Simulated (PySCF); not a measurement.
**First hyperpolarisability: `Fc1cccc2c(-c3ccncc3)cccc12`, C₁₅H₁₀FN**

Molfile (atoms numbered from 1):
```
C15H10FN
     RDKit          3D

 27 29  0  0  0  0  0  0  0  0999 V2000
   -4.5033   -0.3100    0.4832 F   0  0  0  0  0  0  0  0  0  0  0  0
   -3.3247   -0.0614   -0.1300 C   0  0  0  0  0  0  0  0  0  0  0  0
   -3.3261    0.3541   -1.4298 C   0  0  0  0  0  0  0  0  0  0  0  0
   -2.1011    0.6346   -2.0510 C   0  0  0  0  0  0  0  0  0  0  0  0
   -0.9229    0.4758   -1.3760 C   0  0  0  0  0  0  0  0  0  0  0  0
   -0.9038    0.0186   -0.0402 C   0  0  0  0  0  0  0  0  0  0  0  0
    0.2981   -0.1641    0.6961 C   0  0  0  0  0  0  0  0  0  0  0  0
    1.6166    0.0173    0.0646 C   0  0  0  0  0  0  0  0  0  0  0  0
    2.5623    0.8779    0.6173 C   0  0  0  0  0  0  0  0  0  0  0  0
    3.7968    0.9951    0.0007 C   0  0  0  0  0  0  0  0  0  0  0  0
    4.1369    0.3242   -1.0864 N   0  0  0  0  0  0  0  0  0  0  0  0
    3.2464   -0.5049   -1.6042 C   0  0  0  0  0  0  0  0  0  0  0  0
    1.9809   -0.6961   -1.0761 C   0  0  0  0  0  0  0  0  0  0  0  0
    0.2406   -0.5362    2.0192 C   0  0  0  0  0  0  0  0  0  0  0  0
   -0.9828   -0.7778    2.6551 C   0  0  0  0  0  0  0  0  0  0  0  0
   -2.1549   -0.6420    1.9655 C   0  0  0  0  0  0  0  0  0  0  0  0
   -2.1384   -0.2371    0.6157 C   0  0  0  0  0  0  0  0  0  0  0  0
   -4.2583    0.4742   -1.9583 H   0  0  0  0  0  0  0  0  0  0  0  0
   -2.1002    0.9831   -3.0726 H   0  0  0  0  0  0  0  0  0  0  0  0
    0.0108    0.7139   -1.8625 H   0  0  0  0  0  0  0  0  0  0  0  0
    2.3279    1.4517    1.5011 H   0  0  0  0  0  0  0  0  0  0  0  0
    4.5548    1.6598    0.3946 H   0  0  0  0  0  0  0  0  0  0  0  0
    3.5664   -1.0420   -2.4877 H   0  0  0  0  0  0  0  0  0  0  0  0
    1.2933   -1.3959   -1.5263 H   0  0  0  0  0  0  0  0  0  0  0  0
    1.1604   -0.6696    2.5705 H   0  0  0  0  0  0  0  0  0  0  0  0
   -0.9900   -1.0816    3.6911 H   0  0  0  0  0  0  0  0  0  0  0  0
   -3.1056   -0.8352    2.4386 H   0  0  0  0  0  0  0  0  0  0  0  0
  1  2  1  0
  2  3  2  0
  3  4  1  0
  4  5  2  0
  5  6  1  0
  6  7  2  0
  7  8  1  0
  8  9  2  0
  9 10  1  0
 10 11  2  0
 11 12  1  0
 12 13  2  0
  7 14  1  0
 14 15  2  0
 15 16  1  0
 16 17  2  0
 17  2  1  0
 17  6  1  0
 13  8  1  0
  3 18  1  0
  4 19  1  0
  5 20  1  0
  9 21  1  0
 10 22  1  0
 12 23  1  0
 13 24  1  0
 14 25  1  0
 15 26  1  0
 16 27  1  0
M  END
```

Computed with PySCF 2.14.0, quadratic response CAM-B3LYP/def2-SVPD first hyperpolarisability, Taylor convention, gas phase. Geometry: GFN2-xTB.

(1) Give β for the processes computed.

(2) Which lowest excitations, dipole and polarisabilities go with it?

Results:

(1) In au, Taylor convention; the vector part is βᵢ = ⅓ Σⱼ (βᵢⱼⱼ + βⱼᵢⱼ + βⱼⱼᵢ); β∥ is 3/5 of the vector part along the dipole, the dipole points from − to +:
```
                   process  λ (nm)  β vector norm     β∥  β HRS  depolarisation ratio
           static β(0;0,0)       ∞          268.2  152.3  124.0                  3.70
second harmonic β(−2ω;ω,ω)    1064          377.6  212.4  172.1                  3.84
         Pockels β(−ω;ω,0)    1064          297.0  168.2      –                     –
second harmonic β(−2ω;ω,ω)     800          545.0  303.9  245.1                  4.00
         Pockels β(−ω;ω,0)     800          323.6  182.8      –                     –
```

(2) S1 4.41 eV (f = 0.197); S2 4.56 eV (f = 0.009); S3 4.96 eV (f = 0.004); dipole 1.01 D; isotropic α 178.3 au static, 181.3 au at 1064 nm, 183.7 au at 800 nm, 191.9 au at 532 nm, 206.7 au at 400 nm.

Run time: the PySCF run behind this (27 atoms in its input) took 4.8 min of wall time on 4 threads of Arm Neoverse V2, with a peak memory of 3.1 GiB. The host was shared with other jobs.
